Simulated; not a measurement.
Results of a calculation; reference values are marked as such.
Task: Spin polarisation of the 2p5 shell in F. Start: [He] 2s2 2p(up 2.5, down 2.5); electrons of 2p are moved from spin down to spin up, other shells keep equal spins. Code: a radial shooting solver on a logarithmic mesh with Libxc functionals. Model: scalar-relativistic Kohn-Sham, BLYP, spin-polarised, spherical densities, point nucleus. Estimate the energy gained and the exchange splitting at a moment of 1 Bohr magnetons.

Result: At moment 1 the spin-polarisation energy is -0.409 eV and the 2p exchange splitting 1.632 eV, that is 1.632 eV per Bohr magneton; E = -I m^2/4 would give I = 1.637 eV.

Two timed runs behind this took 0.09 s of wall time each, on one thread (processor not recorded).
